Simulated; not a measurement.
Values are calculated unless marked as measured or tabulated.
The bohrium ion Bh2.25+, 104.75 electrons, occupied as [Rn] 5f14 6d2.25 7s1 7p1.5 (fractional occupations, a model configuration). Level of theory: Dirac Kohn-Sham, PBEsol, spin-unpolarised, spherical densities, finite nucleus; open shells are shared between the two j in proportion to 2j + 1; Fermi nuclear charge, rms radius 5.97 fm (estimated from 0.836 A^(1/3) + 0.57 fm) (a radial shooting solver on a logarithmic mesh with Libxc functionals).

Radial electron density D(r) = 4 pi r^2 rho(r):

r (bohr)   D(r) (e/bohr)
0.0004687          22.92
0.0006454          33.69
0.0008818          48.04
0.001214           67.47
0.001672           91.90
0.002303           120.4
0.003146           149.0
0.004333           173.3
0.005967           185.2
0.008217           180.0
0.01123            164.4
0.01546            158.0
0.02129            179.4
0.02932            210.7
0.04005            206.2
0.05516            177.8
0.07596            197.1
0.1046             211.8
0.1429             157.4
0.1968             157.5
0.271              148.0
0.3732             76.07
0.5099             64.89
0.7022             51.91
0.967              28.56
1.332              13.38
1.819              5.023
2.505              2.084
3.45              0.8672
4.751             0.1840
6.491            0.01473
8.939          0.0002443

D(r) has 5 maxima, at r = 0.00636, 0.0333, 0.0950, 0.227, 0.522 bohr, and minima at 0.0145, 0.0583, 0.165, 0.456 bohr, inside which lie 2.20, 10.62, 30.30, 63.68 electrons.

The calculation behind this took 0.18 s (wall time) on one thread (processor not recorded).
